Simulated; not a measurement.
## Nudged elastic band run: BClH₆NP

Input:

```yaml
crystal:
  periodic: [false, false, false]
  atoms:
    - { symbol: B, position_ang: [-0.114804, 0.972125, 0.28336] }
    - { symbol: "N", position_ang: [-0.067589, 0.691005, 1.643551] }
    - { symbol: H, position_ang: [-0.888075, 0.407304, 2.160961] }
    - { symbol: H, position_ang: [0.770633, 0.77537, 2.203849] }
    - { symbol: Cl, position_ang: [1.368178, 1.493681, -0.565649] }
    - { symbol: H, position_ang: [-1.125274, 0.876422, -0.336824] }
    - { symbol: P, position_ang: [0.717374, -3.715912, 1.185129] }
    - { symbol: H, position_ang: [-0.21813, -4.054503, 0.166137] }
    - { symbol: H, position_ang: [1.807293, -3.62035, 0.274216] }
    - { symbol: H, position_ang: [0.424192, -2.323843, 1.111969] }
basis:
  gaussian: { orbitals: "6-31G*" }
hamiltonian:
  xc: b3lyp
neb:
  order_check: false
  images: 5
  f_tol: 0.05
  max_iterations: 60
  final_atoms:
    - { symbol: B, position_ang: [0.06600932, -0.62004666, 0.31690794] }
    - { symbol: "N", position_ang: [0.21331411, 0.039716, 1.81939328] }
    - { symbol: H, position_ang: [-0.53381782, -0.28464153, 2.43827468] }
    - { symbol: H, position_ang: [0.17417201, 1.05980526, 1.76121853] }
    - { symbol: Cl, position_ang: [1.51251789, 0.12737043, -0.61393873] }
    - { symbol: H, position_ang: [-0.98510009, -0.21559359, -0.10038093] }
    - { symbol: P, position_ang: [0.01166493, -2.58699272, 0.57461985] }
    - { symbol: H, position_ang: [-0.29565217, -2.92605588, -0.76945863] }
    - { symbol: H, position_ang: [1.39983366, -2.88807214, 0.45457664] }
    - { symbol: H, position_ang: [1.11085615, -0.20419016, 2.24548637] }
  initial_path:
    images:
      - { positions_ang: [[-0.114804, 0.972125, 0.28336], [-0.067589, 0.691005, 1.643551], [-0.888075, 0.407304, 2.160961], [0.770633, 0.77537, 2.203849], [1.368178, 1.493681, -0.565649], [-1.125274, 0.876422, -0.336824], [0.717374, -3.715912, 1.185129], [-0.21813, -4.054503, 0.166137], [1.807293, -3.62035, 0.274216], [0.424192, -2.323843, 1.111969]] }
      - { positions_ang: [[-0.07457972, 0.65812271, 0.19914865], [-0.04338646, 0.44815437, 1.73887416], [-0.88336858, 0.16424988, 2.25708458], [0.80826156, 0.58658487, 2.29224491], [1.4511357, 1.01338578, -0.67654431], [-1.09163041, 0.60361094, -0.4125893], [0.63062025, -3.15776591, 1.00823521], [-0.29154205, -3.68168104, 0.11431809], [1.80193447, -3.20213422, 0.28006657], [0.36635322, -1.93122838, 1.32586044]] }
      - { positions_ang: [[-0.03435544, 0.34412042, 0.11493729], [-0.01918391, 0.20530374, 1.83419732], [-0.87866216, -0.07880424, 2.35320815], [0.84589012, 0.39779975, 2.38064082], [1.53409341, 0.53309056, -0.78743962], [-1.05798682, 0.33079989, -0.4883546], [0.5438665, -2.59961982, 0.83134143], [-0.36495409, -3.30885908, 0.06249917], [1.79657594, -2.78391844, 0.28591714], [0.30851445, -1.53861376, 1.53975189]] }
      - { positions_ang: [[0.00586885, 0.03011812, 0.03072594], [0.00501863, -0.03754689, 1.92952049], [-0.87395574, -0.32185835, 2.44933173], [0.88351868, 0.20901462, 2.46903673], [1.61705111, 0.05279534, -0.89833492], [-1.02434322, 0.05798883, -0.56411989], [0.45711276, -2.04147374, 0.65444764], [-0.43836614, -2.93603712, 0.01068026], [1.79121741, -2.36570266, 0.2917677], [0.25067567, -1.14599915, 1.75364333]] }
      - { positions_ang: [[0.02591567, -0.18660347, 0.12611994], [0.07445046, -0.01179259, 1.89281142], [-0.76057643, -0.30945275, 2.44564604], [0.64706979, 0.4926115, 2.23309733], [1.5822067, 0.0776537, -0.80353619], [-1.01126218, -0.03320531, -0.40954024], [0.30863015, -2.2233134, 0.62783838], [-0.39079482, -2.93271004, -0.24936604], [1.66075616, -2.53982582, 0.34603735], [0.5374025, -0.83206282, 1.91759101]] }
      - { positions_ang: [[0.0459625, -0.40332507, 0.22151394], [0.14388229, 0.0139617, 1.85610235], [-0.64719713, -0.29704714, 2.44196036], [0.4106209, 0.77620838, 1.99715793], [1.5473623, 0.10251206, -0.70873746], [-0.99818114, -0.12439945, -0.25496059], [0.16014754, -2.40515306, 0.60122912], [-0.34322349, -2.92938296, -0.50941233], [1.53029491, -2.71394898, 0.40030699], [0.82412932, -0.51812649, 2.08153869]] }
      - { positions_ang: [[0.06600932, -0.62004666, 0.31690794], [0.21331411, 0.039716, 1.81939328], [-0.53381782, -0.28464153, 2.43827468], [0.17417201, 1.05980526, 1.76121853], [1.51251789, 0.12737043, -0.61393873], [-0.98510009, -0.21559359, -0.10038093], [0.01166493, -2.58699272, 0.57461985], [-0.29565217, -2.92605588, -0.76945863], [1.39983366, -2.88807214, 0.45457664], [1.11085615, -0.20419016, 2.24548637]] }
```

Launched with:

```bash
$ dft run input.yaml --threads 1 --pin off --max-ram 2048MiB --backend cpu --events-out ev --progress --plain --runs-dir out
```

Output, in part (warnings, iteration lines, the closing report on the highest movable image, with atoms numbered from 0):

```
NEB end point (image 0): max|allowed force component| = 1.804e-2 eV/Å (the criterion of neb.relax_end_points is 1.000e-2)
NEB end point (image 6): max|allowed force component| = 3.277e-3 eV/Å (the criterion of neb.relax_end_points is 1.000e-2)
NEB iter   1: max|band force component| = 1.535e1 eV/Å  barrier→ = 5.1405 eV  barrier← = 4.8486 eV  Δτ_max = 0.2000 Å  (176 SCF iters)
NEB iter   2: max|band force component| = 3.081e0 eV/Å  barrier→ = 3.6919 eV  barrier← = 3.3999 eV  Δτ_max = 0.2000 Å  (143 SCF iters)
NEB iter   3: max|band force component| = 5.848e0 eV/Å  barrier→ = 3.5295 eV  barrier← = 3.2375 eV  Δτ_max = 0.0997 Å  (142 SCF iters)
NEB iter   4: max|band force component| = 1.230e0 eV/Å  barrier→ = 3.5655 eV  barrier← = 3.2736 eV  Δτ_max = 0.1994 Å  (137 SCF iters)
NEB iter   5: max|band force component| = 7.213e-1 eV/Å  barrier→ = 3.0374 eV  barrier← = 2.7454 eV  Δτ_max = 0.1861 Å  (136 SCF iters)
NEB iter   6: max|band force component| = 1.033e0 eV/Å  barrier→ = 2.4620 eV  barrier← = 2.1700 eV  Δτ_max = 0.1000 Å  (138 SCF iters)
NEB iter   7: max|band force component| = 1.061e0 eV/Å  barrier→ = 2.2033 eV  barrier← = 1.9113 eV  Δτ_max = 0.0993 Å  (133 SCF iters)
NEB iter   8: max|band force component| = 7.643e-1 eV/Å  barrier→ = 2.0918 eV  barrier← = 1.7999 eV  Δτ_max = 0.1009 Å  (133 SCF iters)
NEB iter   9: max|band force component| = 1.175e0 eV/Å  barrier→ = 2.0544 eV  barrier← = 1.7624 eV  Δτ_max = 0.0500 Å  (138 SCF iters)
NEB iter  10: max|band force component| = 9.970e-1 eV/Å  barrier→ = 1.9363 eV  barrier← = 1.6443 eV  Δτ_max = 0.0500 Å  (133 SCF iters)
NEB iter  11: max|band force component| = 9.538e-1 eV/Å  barrier→ = 1.8231 eV  barrier← = 1.5311 eV  Δτ_max = 0.1007 Å  (131 SCF iters)
NEB iter  12: max|band force component| = 9.617e-1 eV/Å  barrier→ = 1.6686 eV  barrier← = 1.3767 eV  Δτ_max = 0.1986 Å  (135 SCF iters)
NEB iter  13: max|band force component| = 9.485e-1 eV/Å  barrier→ = 1.3658 eV  barrier← = 1.0738 eV  Δτ_max = 0.1991 Å  (131 SCF iters)
NEB iter  14: max|band force component| = 8.321e-1 eV/Å  barrier→ = 1.0541 eV  barrier← = 0.7621 eV  Δτ_max = 0.0396 Å  (132 SCF iters)
NEB iter  15: max|band force component| = 1.180e0 eV/Å  barrier→ = 0.9710 eV  barrier← = 0.6790 eV  CI = image 3  Δτ_max = 0.1984 Å  (132 SCF iters)
NEB iter  16: max|band force component| = 1.018e0 eV/Å  barrier→ = 1.1734 eV  barrier← = 0.8814 eV  CI = image 3  Δτ_max = 0.2000 Å  (130 SCF iters)
NEB iter  17: max|band force component| = 1.598e0 eV/Å  barrier→ = 1.3334 eV  barrier← = 1.0414 eV  CI = image 3  Δτ_max = 0.1982 Å  (125 SCF iters)
NEB iter  18: max|band force component| = 1.658e0 eV/Å  barrier→ = 1.5881 eV  barrier← = 1.2962 eV  CI = image 3  Δτ_max = 0.2000 Å  (136 SCF iters)
NEB iter  19: max|band force component| = 2.069e0 eV/Å  barrier→ = 2.0041 eV  barrier← = 1.7121 eV  CI = image 3  Δτ_max = 0.1984 Å  (132 SCF iters)
NEB iter  20: max|band force component| = 1.063e0 eV/Å  barrier→ = 2.0706 eV  barrier← = 1.7786 eV  CI = image 3  Δτ_max = 0.2000 Å  (139 SCF iters)
NEB iter  21: max|band force component| = 8.660e-1 eV/Å  barrier→ = 1.9079 eV  barrier← = 1.6159 eV  CI = image 3  Δτ_max = 0.1877 Å  (138 SCF iters)
NEB iter  22: max|band force component| = 1.550e0 eV/Å  barrier→ = 2.0072 eV  barrier← = 1.7152 eV  CI = image 3  Δτ_max = 0.0930 Å  (130 SCF iters)
NEB iter  23: max|band force component| = 5.940e-1 eV/Å  barrier→ = 1.9257 eV  barrier← = 1.6337 eV  CI = image 3  Δτ_max = 0.0393 Å  (131 SCF iters)
NEB iter  24: max|band force component| = 4.416e-1 eV/Å  barrier→ = 1.8902 eV  barrier← = 1.5982 eV  CI = image 3  Δτ_max = 0.0420 Å  (125 SCF iters)
NEB iter  25: max|band force component| = 2.200e-1 eV/Å  barrier→ = 1.8756 eV  barrier← = 1.5837 eV  CI = image 3  Δτ_max = 0.0390 Å  (124 SCF iters)
NEB iter  26: max|band force component| = 9.958e-2 eV/Å  barrier→ = 1.8734 eV  barrier← = 1.5815 eV  CI = image 3  Δτ_max = 0.0215 Å  (123 SCF iters)
NEB iter  27: max|band force component| = 7.801e-2 eV/Å  barrier→ = 1.8726 eV  barrier← = 1.5806 eV  CI = image 3  Δτ_max = 0.0095 Å  (116 SCF iters)
NEB iter  28: max|band force component| = 2.464e-2 eV/Å  barrier→ = 1.8728 eV  barrier← = 1.5808 eV  CI = image 3  Δτ_max = 0.0000 Å  (238 SCF iters)
Total energy: -24075.61886327 eV, -884.7626741848 hartree
Atom 0 at     0.104487    -0.214275     0.256925 Å, force     0.004104    -0.001924    -0.011061 eV/Å
Atom 1 at     0.010563    -0.029935     1.810123 Å, force     0.025703    -0.010002     0.006129 eV/Å
Atom 2 at    -0.877087     0.342013     2.143449 Å, force    -0.003632    -0.008522    -0.000670 eV/Å
Atom 3 at     0.764535     0.535733     2.199273 Å, force    -0.007825     0.008147     0.002869 eV/Å
Atom 4 at     1.524496     0.710792    -0.492360 Å, force     0.001386     0.003407     0.000228 eV/Å
Atom 5 at    -0.937228    -0.075709    -0.315213 Å, force    -0.007444     0.001134    -0.004799 eV/Å
Atom 6 at     0.520921    -2.237274     0.494176 Å, force     0.001316     0.004729    -0.007322 eV/Å
Atom 7 at    -0.455261    -3.173991     0.083991 Å, force    -0.001871     0.000623     0.004139 eV/Å
Atom 8 at     1.704282    -2.852377     0.023153 Å, force    -0.001026    -0.002854    -0.000014 eV/Å
Atom 9 at     0.314091    -1.503677     1.923182 Å, force    -0.010712     0.005262     0.010502 eV/Å
Dipole moment:    -0.273932    -0.416764     0.558236 e Å
```

It converged. Neighbouring images differ by up to 1.7 eV, so the band resolves the path poorly. A vibrational analysis at the climbing image gives one clearly imaginary mode, 1342i cm⁻¹: a first-order saddle point. The orbitals stay closed-shell, which can raise the energy where a bond breaks towards radicals; this wasn't checked here.

Final band (atoms are numbered from 1 in the order of the input):

```json
{"image": "0", "path coordinate (Å)": "0.00", "energy (kJ/mol)": "0.0", "P7–H10 (Å)": "1.42", "B1–P7 (Å)": "4.85", "N2–H10 (Å)": "3.10"}
{"image": "1", "path coordinate (Å)": "1.31", "energy (kJ/mol)": "0.8", "P7–H10 (Å)": "1.42", "B1–P7 (Å)": "4.34", "N2–H10 (Å)": "3.06"}
{"image": "2", "path coordinate (Å)": "2.61", "energy (kJ/mol)": "20.9", "P7–H10 (Å)": "1.43", "B1–P7 (Å)": "3.45", "N2–H10 (Å)": "2.27"}
{"image": "3", "path coordinate (Å)": "3.92", "energy (kJ/mol)": "180.7", "P7–H10 (Å)": "1.62", "B1–P7 (Å)": "2.08", "N2–H10 (Å)": "1.51"}
{"image": "4", "path coordinate (Å)": "5.04", "energy (kJ/mol)": "43.1", "P7–H10 (Å)": "2.52", "B1–P7 (Å)": "2.01", "N2–H10 (Å)": "1.03"}
{"image": "5", "path coordinate (Å)": "6.16", "energy (kJ/mol)": "34.0", "P7–H10 (Å)": "2.85", "B1–P7 (Å)": "2.00", "N2–H10 (Å)": "1.02"}
{"image": "6", "path coordinate (Å)": "7.28", "energy (kJ/mol)": "28.2", "P7–H10 (Å)": "3.11", "B1–P7 (Å)": "1.98", "N2–H10 (Å)": "1.02"}
```

Run time: 8.7 min on 1 thread of AMD EPYC 7R43 64-Core Processor (Zen 3) (shared host), peak memory 0.19 GiB.
